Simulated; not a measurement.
Start from `N#CC[SeH]` and change one atom or group to get `CCC#N`.

PBE0-D4/def2-TZVP geometries, multiplicity 1. Each molecule was computed in one conformer, which needn't be the lowest.

Scalar relativity is left out up to krypton.

```
                                                                                  property  `N#CC[SeH]`
                                                        LUMO energy (PBE0/def2-TZVPP) / eV        -0.92
                                                       LUMO energy (B3LYP/def2-TZVPP) / eV        -1.18
                                                   HOMO–LUMO gap (ωB97M-V/def2-TZVPP) / eV        10.55
                                                         LUMO energy (PBE/def2-TZVPP) / eV        -1.86
ideal-gas entropy at 298 K and 1 bar (rigid rotor, harmonic PBE0-D4/def2-TZVP) / J/(mol·K)          311
                                        size of the dipole moment (ωB97M-V/def2-TZVPP) / D         4.13
```

Question: What does the change do to each property? (Estimate.)

Answer: the program gave:
```tsv
property	`CCC#N`	shift
LUMO energy (PBE0/def2-TZVPP) / eV	0.51	1.43
LUMO energy (B3LYP/def2-TZVPP) / eV	0.18	1.36
HOMO–LUMO gap (ωB97M-V/def2-TZVPP) / eV	13.72	3.17
LUMO energy (PBE/def2-TZVPP) / eV	-0.42	1.44
ideal-gas entropy at 298 K and 1 bar (rigid rotor, harmonic PBE0-D4/def2-TZVP) / J/(mol·K)	284	-27
size of the dipole moment (ωB97M-V/def2-TZVPP) / D	4.10	-0.03
```

With PBE0 the HOMO falls by 2.02 eV and the LUMO rises by 1.43 eV, so the gap widens by about 3.45 eV. PBE moves the HOMO by -1.87 eV and ωB97M-V by -2.14 eV. The zero-point energy changes by 80.0 kJ/mol with +6 modes. Dipoles are sizes alone; their direction can turn.

B3LYP here is the variant with VWN-RPA as its local correlation; programs differ in this.

Spin–orbit coupling is left out; it splits and shifts lone-pair levels of the heavy atoms by tenths of an eV.

Positive LUMOs are unbound, so they and the gaps depend on the basis.

Wall-clock times of runs on species here (7 to 9 atoms): PBE0-D4/def2-TZVPP single point (2 runs), 1.6 to 2.9 s each; B97M-V/def2-TZVPP single point (2 runs), 4.9 to 11 s each; wB97M-V/def2-TZVPP single point (2 runs), 5.5 to 11 s each; PBE0-D4/def2-TZVP relaxation (2 runs), 8.5 to 20 s each; PBE0-D4/def2-TZVP vibrational analysis (2 runs), 55 to 93 s each. They ran on 2 to 4 threads of Arm Neoverse V1 or Arm Neoverse V2. The hosts were shared, and the program was a development build.
